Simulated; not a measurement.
Reaction: CH6OSi (methoxysilane, SMILES CO[SiH3]) → CH5OSi (SMILES [CH2]O[SiH3], doublet) + H (doublet) (the C-H bond breaks)
Each species at its own B3LYP-D3(BJ)/def2-TZVP minimum.

Total energies in hartree. Open shells are spin-unrestricted; no spin-orbit coupling. Cores are frozen in correlated methods. No relativity. Where a partner has so few electrons that a lower coupled-cluster level is exact, that level stands in.

```csv
species,HF/cc-pV(T+d)Z,CCSD(T)/cc-pV(T+d)Z,HF/cc-pV(Q+d)Z,CCSD(T)/cc-pV(Q+d)Z,CCSD(T)/cc-pV(D+d)Z,CCSDT(Q)/cc-pV(D+d)Z
"1: CH6OSi (methoxysilane, SMILES CO[SiH3])",-405.24271,-405.84373,-405.25597,-405.89319,-405.67372,-405.67543
"2: CH5OSi (SMILES [CH2]O[SiH3], doublet)",-404.61498,-405.17915,-404.62828,-405.22737,-405.01479,-405.01657
3: H (doublet),-0.49981,-0.49981,-0.49995,-0.49995,-0.49928,-0.49928
```

Problem. Work out the bond dissociation energy (electronic) in kcal/mol: take Hartree-Fock from cc-pV(Q+d)Z, extrapolate the CCSD(T) correlation energy as X^-3 (X = 3, 4), and add CCSDT(Q) - CCSD(T) in cc-pV(D+d)Z. 1 hartree = 627.51 kcal/mol.

Solution. 
Species 1: correlation (64·(-0.63722) - 27·(-0.60102))/37 = -0.66364; step -0.00171; E1 = -405.25597 + (-0.66364) + (-0.00171) = -405.92132
Species 2: correlation (64·(-0.59909) - 27·(-0.56417))/37 = -0.62457; step -0.00178; E2 = -404.62828 + (-0.62457) + (-0.00178) = -405.25463
Species 3: correlation (64·(0.00000) - 27·(0.00000))/37 = 0.00000; step +0.00000; E3 = -0.49995 + (0.00000) + (+0.00000) = -0.49995
-1·E1 +1·E2 +1·E3 = 0.16674 hartree = 104.6 kcal/mol.
